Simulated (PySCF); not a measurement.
C3H5NSSi. Atoms are numbered in the order given.

```xyz
11

Si     0.0843    -2.3944     0.0000
C     -0.0175    -0.5170     0.0000
C      1.0473     0.3601     0.0000
S      0.4909     1.9933     0.0000
C     -1.1473     1.3924     0.0000
N     -1.2594     0.0976     0.0000
H      1.5213    -2.7837     0.0000
H     -0.5774    -2.9503    -1.2101
H     -0.5774    -2.9503     1.2101
H      2.1120     0.1318     0.0000
H     -1.9914     2.0852     0.0000
```

Geometry optimised at TPSSh-D3(BJ)/def2-SVP.

All values below come from B3LYP/def2-TZVP run with PySCF.

Atomic charges (e):

```tsv
atom	meta-Löwdin	Löwdin	IAO
Si1	0.52	0.33	0.66
C2	-0.15	-0.39	-0.19
C3	-0.27	-0.40	-0.33
S4	0.28	0.68	0.33
C5	-0.12	-0.46	-0.15
N6	-0.25	0.10	-0.28
H7	-0.11	-0.04	-0.14
H8	-0.09	-0.04	-0.13
H9	-0.09	-0.04	-0.13
H10	0.14	0.13	0.18
H11	0.14	0.12	0.17
```

Question: Give the Mayer and Wiberg (Löwdin basis) orders of the bonds. (The exact figures need the calculation; the answer reports its results.)

Answer: 
```json
[
 {"bond": "Si1–C2", "Mayer": "0.95", "Wiberg": "1.08"},
 {"bond": "C2–C3", "Mayer": "1.61", "Wiberg": "1.77"},
 {"bond": "C3–S4", "Mayer": "1.22", "Wiberg": "1.57"},
 {"bond": "S4–C5", "Mayer": "1.26", "Wiberg": "1.58"},
 {"bond": "C2–N6", "Mayer": "1.20", "Wiberg": "1.51"},
 {"bond": "C5–N6", "Mayer": "1.70", "Wiberg": "2.05"},
 {"bond": "Si1–H7", "Mayer": "0.95", "Wiberg": "0.95"},
 {"bond": "Si1–H8", "Mayer": "0.95", "Wiberg": "0.95"},
 {"bond": "Si1–H9", "Mayer": "0.95", "Wiberg": "0.95"},
 {"bond": "C3–H10", "Mayer": "0.93", "Wiberg": "0.88"},
 {"bond": "C5–H11", "Mayer": "0.93", "Wiberg": "0.90"}
]
```
